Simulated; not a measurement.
Results of a calculation; reference values are marked as such.
All-electron atom: Pa V in [Rn] 5f1.

Level of theory: Dirac Kohn-Sham, OLYP, spin-unpolarised, spherical densities, point nucleus; open shells are shared between the two j in proportion to 2j + 1 (a radial shooting solver on a logarithmic mesh with Libxc functionals).

Energy parts (eV):
total: -743099.79
kinetic: 906582.93
electron-nucleus: -1911272.38
Hartree: 274570.93
exchange-correlation: -12981.27

Orbitals (lengths in bohr, moments of r in powers of bohr; r(max) is where P^2 peaks):
orbital,occ.,eigenvalue (eV),r(max),small-component weight
1s1/2,2,-112822.4,0.008272,1.24e-01
2s1/2,2,-21022.73,0.04933,2.93e-02
2p1/2,2,-20261.05,0.03532,2.94e-02
2p3/2,4,-16634.47,0.04413,2.49e-02
3s1/2,2,-5316.704,0.1392,1.00e-02
3p1/2,2,-4971.940,0.1289,9.97e-03
3p3/2,4,-4138.488,0.1465,8.67e-03
3d3/2,4,-3593.128,0.1127,8.56e-03
3d5/2,6,-3422.959,0.1174,8.23e-03
4s1/2,2,-1373.404,0.3100,3.62e-03
4p1/2,2,-1218.879,0.3061,3.52e-03
4p3/2,4,-1002.553,0.3403,3.01e-03
4d3/2,4,-756.5138,0.3282,2.81e-03
4d5/2,6,-716.5800,0.3381,2.68e-03
4f5/2,6,-393.2036,0.2883,2.34e-03
4f7/2,8,-382.8904,0.2926,2.29e-03
5s1/2,2,-332.1460,0.6466,1.15e-03
5p1/2,2,-272.7213,0.6664,1.06e-03
5p3/2,4,-222.1284,0.7381,8.87e-04
5d3/2,4,-135.2535,0.8005,7.00e-04
5d5/2,6,-127.7318,0.8241,6.64e-04
6s1/2,2,-81.2791,1.373,2.92e-04
6p1/2,2,-63.5485,1.492,2.41e-04
6p3/2,4,-54.2960,1.664,1.96e-04
5f5/2,0.428571,-38.5085,1.071,3.11e-04
5f7/2,0.571429,-37.6424,1.090,3.00e-04
6d3/2,0,-32.6726,2.077,1.16e-04
6d5/2,0,-31.7019,2.141,1.10e-04
7s1/2,0,-30.2213,3.041,7.27e-05
7p1/2,0,-25.3122,3.401,6.04e-05
7p3/2,0,-23.2513,3.662,5.53e-05

The highest occupied level is 5f7/2 at -37.642 eV. For comparison, the ionisation energy in NIST's Atomic Spectra Database is 44.3 eV (theoretical). In exact Kohn-Sham theory the highest level is minus the ionisation energy, but local and semilocal functionals leave it too shallow, through self-interaction and a potential that decays too fast; potentials with the right tail come closer.

Run on one thread of a shared host, so times are rough (Arm Neoverse N1): 0.33 s of CPU time, 0.33 s wall, 15 iterations on 2554 mesh points.

Beside tabulated values, note that spin-unpolarised runs miss the spin-polarisation part of the exchange energy of open shells.
